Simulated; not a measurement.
The numbers below are computed, except where a source is named.
As V, 29 electrons, occupied as [Ar] 3d10 4s1. Level of theory: scalar-relativistic Kohn-Sham, LDA (Slater exchange, Perdew-Wang correlation), spin-polarised, spherical densities, finite nucleus; open shells are filled with parallel spins first; Fermi nuclear charge, rms radius 4.0968 fm (a radial shooting solver on a logarithmic mesh with Libxc functionals).

Local quantities along the radius. ELF = 1/(1 + alpha^2) is the electron localisation function; alpha = (tau - tau_W)/tau_unif compares the Pauli kinetic energy density with that of the uniform gas (summed over spins); r v_xc is r times the local exchange-correlation potential of spin up (hartree bohr); 4 pi r^2 rho is in e/bohr. tau is taken from the large components.

| r (bohr) | ELF | alpha | r v_xc | 4 pi r^2 rho |
|---|---|---|---|---|
| 0.001967 | 1.000 | 0.01871 | -0.05760 | 1.254 |
| 0.002562 | 1.000 | 0.01913 | -0.07365 | 2.013 |
| 0.003309 | 1.000 | 0.02000 | -0.09313 | 3.150 |
| 0.004309 | 1.000 | 0.02152 | -0.1180 | 4.922 |
| 0.005566 | 0.999 | 0.02386 | -0.1476 | 7.447 |
| 0.00719 | 0.999 | 0.02747 | -0.1831 | 11.00 |
| 0.009362 | 0.999 | 0.03338 | -0.2262 | 15.92 |
| 0.01209 | 0.998 | 0.04283 | -0.2740 | 21.87 |
| 0.01575 | 0.996 | 0.05990 | -0.3280 | 28.75 |
| 0.02034 | 0.992 | 0.09119 | -0.3820 | 35.09 |
| 0.02649 | 0.976 | 0.1582 | -0.4347 | 39.61 |
| 0.03421 | 0.915 | 0.3053 | -0.4775 | 40.49 |
| 0.0442 | 0.709 | 0.6401 | -0.5092 | 37.80 |
| 0.05755 | 0.389 | 1.252 | -0.5375 | 33.90 |
| 0.07434 | 0.296 | 1.542 | -0.5843 | 33.49 |
| 0.0968 | 0.478 | 1.045 | -0.6731 | 39.07 |
| 0.125 | 0.724 | 0.6173 | -0.7766 | 46.18 |
| 0.1615 | 0.792 | 0.5120 | -0.8497 | 46.43 |
| 0.2103 | 0.614 | 0.7937 | -0.8604 | 36.51 |
| 0.2717 | 0.271 | 1.640 | -0.8456 | 26.30 |
| 0.3538 | 0.343 | 1.384 | -0.9225 | 25.75 |
| 0.457 | 0.674 | 0.6961 | -1.065 | 30.31 |
| 0.5903 | 0.775 | 0.5381 | -1.139 | 28.23 |
| 0.7686 | 0.691 | 0.6692 | -1.086 | 18.12 |
| 0.9929 | 0.425 | 1.164 | -0.9468 | 8.504 |
| 1.293 | 0.196 | 2.022 | -0.8043 | 3.246 |
| 1.67 | 0.246 | 1.751 | -0.7036 | 1.307 |
| 2.175 | 0.529 | 0.9436 | -0.5746 | 0.4603 |
| 2.809 | 0.707 | 0.6437 | -0.3977 | 0.1031 |
| 3.629 | 0.667 | 0.7068 | -0.2152 | 0.01061 |
| 4.725 | 0.333 | 1.414 | -0.08161 | 0.0003450 |

On this mesh the ELF has minima near r = 0.074, 0.31, 1.5 bohr, which separate the shells, and maxima near 0.16 (0.79), 0.59 (0.78), 3.2 (0.72).

Cost: the calculation behind this took 0.13 s (wall time) on one thread of Arm Neoverse V2. The host was shared with other jobs, which can slow a run.
